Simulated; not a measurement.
Values are calculated unless marked as measured or tabulated.
Exchange energies: the exact (Fock) value of the Kohn-Sham orbitals and density-functional approximations, as 100 (|E| - |E exact|)/|E exact|, negative where the magnitude is too small. Species: Mo [Kr] 4d5 5s1; Am [Rn] 5f7 7s2. Level of theory: non-relativistic Kohn-Sham, PBE, spin-polarised, spherical densities, point nucleus (a radial shooting solver on a logarithmic mesh with Libxc functionals). Every spin shell is full or empty, so the densities are truly spherical. Functionals are evaluated on that one density, not self-consistently.

| functional | Mo | Am |
|---|---|---|
| exact (hartree) | -119.804 | -454.764 |
| LDA | -5.17 | -3.51 |
| PBE | -0.39 | -0.33 |
| revPBE | -0.23 | -0.25 |
| RPBE | -0.17 | -0.22 |
| PW86 | -0.05 | -0.44 |
| WC | -0.88 | -0.57 |
| SOGGA | -2.39 | -1.68 |
| TPSS | -0.17 | -0.46 |
| SCAN | +0.25 | +0.02 |
| r2SCAN | -0.03 | -0.22 |
| MS2 | -0.48 | -0.67 |

Of two timed runs behind this, the shorter needed 0.14 s of wall time and the longer 0.24 s, on one thread (processor not recorded).
